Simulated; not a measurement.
Job for Al(H)2(OH)(SH2) (AlH5OS), SMILES S.[OH][AlH2] (of its parts, which are bonded in the computed structure), neutral, multiplicity 1, PBE-D3(BJ)/def2-TZVP.

Input:
```yaml
crystal:
  periodic: [false, false, false]
  atoms:
    - {symbol: Al, position_ang: [0.88391175, 0.66228800, 0.07063857]}
    - {symbol: H, position_ang: [1.42458636, 0.56902004, 1.50615392]}
    - {symbol: H, position_ang: [1.69418131, 0.08314349, -1.11985294]}
    - {symbol: O, position_ang: [-0.31801537, 1.72787564, -0.29534330]}
    - {symbol: H, position_ang: [-0.94883094, 2.41053664, -0.47644094]}
    - {symbol: S, position_ang: [-0.59305161, -1.42730380, 0.18398412]}
    - {symbol: H, position_ang: [-1.58755711, -0.82152175, -0.45602810]}
    - {symbol: H, position_ang: [-0.04028379, -1.83706667, -0.95313305]}
basis:
  gaussian:
    orbitals: def2-TZVP
hamiltonian:
  xc: pbe
  dispersion: d3bj
relax: {f_tol: 0.002, max_steps: 200}
```

Log of the run:

```
[...]
relax step  32: F+E_penalty+E_count = -19552.94986681 eV  Δ(F+E_penalty+E_count) = -1.354e-3 eV  max|allowed force component| = 9.168e-2 eV/Å  Δτ_max = 0.0194 Å  (29 SCF iters, accepted)
these checks for a lower state are left out or cut short: starts, cluster_reference, orbital_swaps, neighbouring_geometries, increment
integrals: 0.05 GiB planned
891 factors; their error is unknown
mean field: 0.37 GiB planned
mean field -19552.81193779 eV, -718.5525853418 hartree, gradient 1.1e-5 eV, S^2 0.000000; 0 other end points of the search recorded, 0 dependent functions left out
the calculation of the forces begins
reference -19552.81198148 eV, -718.5525869476 hartree; 21, 21 occupied and 114, 114 virtual orbitals, 891 factors
relax step  33: F+E_penalty+E_count = -19552.95071986 eV  Δ(F+E_penalty+E_count) = -8.530e-4 eV  max|allowed force component| = 3.426e-2 eV/Å  Δτ_max = 0.0528 Å  (28 SCF iters, accepted)
these checks for a lower state are left out or cut short: starts, cluster_reference, orbital_swaps, neighbouring_geometries, increment
integrals: 0.05 GiB planned
891 factors; their error is unknown
mean field: 0.37 GiB planned
mean field -19552.81262678 eV, -718.5526106616 hartree, gradient 1.1e-5 eV, S^2 0.000000; 0 other end points of the search recorded, 0 dependent functions left out
the calculation of the forces begins
reference -19552.81267044 eV, -718.5526122661 hartree; 21, 21 occupied and 114, 114 virtual orbitals, 891 factors
relax step  34: F+E_penalty+E_count = -19552.95121447 eV  Δ(F+E_penalty+E_count) = -4.946e-4 eV  max|allowed force component| = 8.782e-2 eV/Å  Δτ_max = 0.0784 Å  (29 SCF iters, accepted)
these checks for a lower state are left out or cut short: starts, cluster_reference, orbital_swaps, neighbouring_geometries, increment
integrals: 0.05 GiB planned
891 factors; their error is unknown
mean field: 0.37 GiB planned
mean field evaluation 256: about -19552.8134 eV, gradient 1.1e-5 eV
mean field -19552.81341851 eV, -718.5526397573 hartree, gradient 1.1e-5 eV, S^2 0.000000; 0 other end points of the search recorded, 0 dependent functions left out
the calculation of the forces begins
reference -19552.81346220 eV, -718.5526413629 hartree; 21, 21 occupied and 114, 114 virtual orbitals, 891 factors
relax step  35: F+E_penalty+E_count = -19552.95181144 eV  Δ(F+E_penalty+E_count) = -5.970e-4 eV  max|allowed force component| = 6.043e-2 eV/Å  Δτ_max = 0.0264 Å  (29 SCF iters, accepted)
these checks for a lower state are left out or cut short: starts, cluster_reference, orbital_swaps, neighbouring_geometries, increment
integrals: 0.05 GiB planned
891 factors; their error is unknown
mean field: 0.37 GiB planned
mean field -19552.81392966 eV, -718.5526585416 hartree, gradient 1.1e-5 eV, S^2 0.000000; 0 other end points of the search recorded, 0 dependent functions left out
the calculation of the forces begins
reference -19552.81397332 eV, -718.5526601462 hartree; 21, 21 occupied and 114, 114 virtual orbitals, 891 factors
relax step  36: F+E_penalty+E_count = -19552.95223480 eV  Δ(F+E_penalty+E_count) = -4.234e-4 eV  max|allowed force component| = 2.615e-2 eV/Å  Δτ_max = 0.0332 Å  (29 SCF iters, accepted)
these checks for a lower state are left out or cut short: starts, cluster_reference, orbital_swaps, neighbouring_geometries, increment
integrals: 0.05 GiB planned
891 factors; their error is unknown
mean field: 0.37 GiB planned
mean field -19552.81413389 eV, -718.5526660469 hartree, gradient 1.1e-5 eV, S^2 0.000000; 0 other end points of the search recorded, 0 dependent functions left out
the calculation of the forces begins
reference -19552.81417756 eV, -718.5526676518 hartree; 21, 21 occupied and 114, 114 virtual orbitals, 891 factors
relax step  37: F+E_penalty+E_count = -19552.95241923 eV  Δ(F+E_penalty+E_count) = -1.844e-4 eV  max|allowed force component| = 4.137e-2 eV/Å  Δτ_max = 0.0301 Å  (29 SCF iters, accepted)
these checks for a lower state are left out or cut short: starts, cluster_reference, orbital_swaps, neighbouring_geometries, increment
integrals: 0.05 GiB planned
891 factors; their error is unknown
mean field: 0.37 GiB planned
mean field -19552.81435348 eV, -718.5526741169 hartree, gradient 1.1e-5 eV, S^2 0.000000; 0 other end points of the search recorded, 0 dependent functions left out
the calculation of the forces begins
reference -19552.81439717 eV, -718.5526757223 hartree; 21, 21 occupied and 114, 114 virtual orbitals, 891 factors
relax step  38: F+E_penalty+E_count = -19552.95251527 eV  Δ(F+E_penalty+E_count) = -9.603e-5 eV  max|allowed force component| = 5.012e-2 eV/Å  Δτ_max = 0.0332 Å  (29 SCF iters, accepted)
these checks for a lower state are left out or cut short: starts, cluster_reference, orbital_swaps, neighbouring_geometries, increment
integrals: 0.05 GiB planned
891 factors; their error is unknown
mean field: 0.37 GiB planned
mean field -19552.81436404 eV, -718.5526745049 hartree, gradient 1.1e-5 eV, S^2 0.000000; 0 other end points of the search recorded, 0 dependent functions left out
the calculation of the forces begins
reference -19552.81440773 eV, -718.5526761104 hartree; 21, 21 occupied and 114, 114 virtual orbitals, 891 factors
relax step  39: F+E_penalty+E_count = -19552.95257677 eV  Δ(F+E_penalty+E_count) = -6.150e-5 eV  max|allowed force component| = 3.386e-2 eV/Å  Δτ_max = 0.0069 Å  (30 SCF iters, accepted)
these checks for a lower state are left out or cut short: starts, cluster_reference, orbital_swaps, neighbouring_geometries, increment
integrals: 0.05 GiB planned
891 factors; their error is unknown
mean field: 0.37 GiB planned
mean field evaluation 288: about -19552.8144 eV, gradient 1.8e-1 eV
mean field -19552.81440817 eV, -718.5526761266 hartree, gradient 1.1e-5 eV, S^2 0.000000; 0 other end points of the search recorded, 0 dependent functions left out
the calculation of the forces begins
reference -19552.81445186 eV, -718.5526777323 hartree; 21, 21 occupied and 114, 114 virtual orbitals, 891 factors
relax step  40: F+E_penalty+E_count = -19552.95262076 eV  Δ(F+E_penalty+E_count) = -4.399e-5 eV  max|allowed force component| = 5.472e-3 eV/Å  Δτ_max = 0.0078 Å  (30 SCF iters, accepted)
these checks for a lower state are left out or cut short: starts, cluster_reference, orbital_swaps, neighbouring_geometries, increment
integrals: 0.05 GiB planned
891 factors; their error is unknown
mean field: 0.37 GiB planned
mean field -19552.81439670 eV, -718.5526757052 hartree, gradient 1.1e-5 eV, S^2 0.000000; 0 other end points of the search recorded, 0 dependent functions left out
the calculation of the forces begins
reference -19552.81444041 eV, -718.5526773113 hartree; 21, 21 occupied and 114, 114 virtual orbitals, 891 factors
relax step  41: F+E_penalty+E_count = -19552.95262697 eV  Δ(F+E_penalty+E_count) = -6.213e-6 eV  max|allowed force component| = 8.226e-3 eV/Å  Δτ_max = 0.0076 Å  (30 SCF iters, accepted)
these checks for a lower state are left out or cut short: starts, cluster_reference, orbital_swaps, neighbouring_geometries, increment
integrals: 0.05 GiB planned
891 factors; their error is unknown
mean field: 0.37 GiB planned
mean field -19552.81443169 eV, -718.5526769909 hartree, gradient 1.1e-5 eV, S^2 0.000000; 0 other end points of the search recorded, 0 dependent functions left out
the calculation of the forces begins
reference -19552.81447540 eV, -718.5526785972 hartree; 21, 21 occupied and 114, 114 virtual orbitals, 891 factors
relax step  42: F+E_penalty+E_count = -19552.95263304 eV  Δ(F+E_penalty+E_count) = -6.072e-6 eV  max|allowed force component| = 6.970e-3 eV/Å  Δτ_max = 0.0033 Å  (22 SCF iters, accepted)
these checks for a lower state are left out or cut short: starts, cluster_reference, orbital_swaps, neighbouring_geometries, increment
integrals: 0.05 GiB planned
891 factors; their error is unknown
mean field: 0.37 GiB planned
mean field -19552.81444992 eV, -718.5526776608 hartree, gradient 1.1e-5 eV, S^2 0.000000; 0 other end points of the search recorded, 0 dependent functions left out
the calculation of the forces begins
reference -19552.81449363 eV, -718.5526792671 hartree; 21, 21 occupied and 114, 114 virtual orbitals, 891 factors
relax step  43: F+E_penalty+E_count = -19552.95263528 eV  Δ(F+E_penalty+E_count) = -2.240e-6 eV  max|allowed force component| = 5.665e-3 eV/Å  Δτ_max = 0.0011 Å  (21 SCF iters, accepted)
these checks for a lower state are left out or cut short: starts, cluster_reference, orbital_swaps, neighbouring_geometries, increment
integrals: 0.05 GiB planned
891 factors; their error is unknown
mean field: 0.37 GiB planned
mean field -19552.81450285 eV, -718.5526796059 hartree, gradient 2.6e-5 eV, S^2 0.000000; 0 other end points of the search recorded, 0 dependent functions left out
the calculation of the forces begins
reference -19552.81454657 eV, -718.5526812128 hartree; 21, 21 occupied and 114, 114 virtual orbitals, 891 factors
relax step  44: F+E_penalty+E_count = -19552.95263051 eV  Δ(F+E_penalty+E_count) = +4.776e-6 eV  max|allowed force component| = 7.687e-3 eV/Å  Δτ_max = 0.0028 Å  (22 SCF iters, rejected (line search))
these checks for a lower state are left out or cut short: starts, cluster_reference, orbital_swaps, neighbouring_geometries, increment
integrals: 0.05 GiB planned
891 factors; their error is unknown
mean field: 0.37 GiB planned
mean field evaluation 320: about -19552.8145 eV, gradient 3.2e-5 eV
mean field -19552.81447882 eV, -718.5526787230 hartree, gradient 1.1e-5 eV, S^2 0.000000; 0 other end points of the search recorded, 0 dependent functions left out
the calculation of the forces begins
reference -19552.81452254 eV, -718.5526803296 hartree; 21, 21 occupied and 114, 114 virtual orbitals, 891 factors
relax step  45: F+E_penalty+E_count = -19552.95264075 eV  Δ(F+E_penalty+E_count) = -5.464e-6 eV  max|allowed force component| = 2.961e-3 eV/Å  Δτ_max = 0.0014 Å  (22 SCF iters, accepted)
these checks for a lower state are left out or cut short: starts, cluster_reference, orbital_swaps, neighbouring_geometries, increment
integrals: 0.05 GiB planned
891 factors; their error is unknown
mean field: 0.37 GiB planned
mean field -19552.81447834 eV, -718.5526787055 hartree, gradient 4.3e-5 eV, S^2 0.000000; 0 other end points of the search recorded, 0 dependent functions left out
the calculation of the forces begins
reference -19552.81452206 eV, -718.5526803121 hartree; 21, 21 occupied and 114, 114 virtual orbitals, 891 factors
relax step  46: F+E_penalty+E_count = -19552.95264120 eV  Δ(F+E_penalty+E_count) = -4.554e-7 eV  max|allowed force component| = 1.700e-3 eV/Å  Δτ_max = 0.0004 Å  (19 SCF iters, accepted)
integrals: 0.05 GiB planned
891 factors; their error is unknown
mean field: 0.37 GiB planned
mean field -19552.81447834 eV, -718.5526787055 hartree, gradient 4.3e-5 eV, S^2 0.000000; 1 other end points of the search recorded, 0 dependent functions left out
the calculation of the forces begins
reference -19552.81452206 eV, -718.5526803121 hartree; 21, 21 occupied and 114, 114 virtual orbitals, 891 factors
Total energy: -19552.95268492 eV, -718.5577577035 hartree
Atom 0 at     0.814464     0.728954    -0.089247 Å, force    -0.001700     0.000974    -0.000495 eV/Å
Atom 1 at     1.431513     0.642119     1.387679 Å, force     0.000191    -0.000209     0.000407 eV/Å
Atom 2 at     1.601587     0.187915    -1.370101 Å, force     0.000006    -0.000106    -0.000054 eV/Å
Atom 3 at    -0.396245     1.925833    -0.438290 Å, force     0.000766    -0.000681     0.000796 eV/Å
Atom 4 at    -0.739657     2.474927     0.279722 Å, force     0.000313    -0.000262    -0.000598 eV/Å
Atom 5 at    -0.869211    -1.253957     0.107639 Å, force     0.000557     0.000250     0.000428 eV/Å
Atom 6 at    -1.293968    -1.079434    -1.166576 Å, force    -0.000221     0.000075    -0.000470 eV/Å
Atom 7 at    -0.033542    -2.259386    -0.250847 Å, force     0.000089    -0.000040    -0.000013 eV/Å
Dipole moment:    -0.369437    -0.525817     0.082692 e Å
```

Self-consistency was reached.

Cost: around 2.5 core-minutes (rough).
